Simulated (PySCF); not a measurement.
Level of theory: PBE-D3(BJ)/def2-TZVP // B3LYP-D3(BJ)/def2-TZVP (PySCF). Isolated molecules, 0 K electronic values unless said otherwise. 

Reference species (SMILES): `[SiH3][N+][SiH3]` (charge +1, multiplicity 3).

| Property | Result |
|---|---|
| highest occupied spin orbital | -13.13 eV |

After one change: the highest occupied spin orbital drops by 1.52 eV.

Question: Name the change that produced these shifts. The new species is one of these.
A. `N#C[N+][SiH3]`
B. `[NH+][SiH3]`
C. `B[N+][SiH3]`
D. `O=C[N+][SiH3]`

Answer: B, `[NH+][SiH3]`
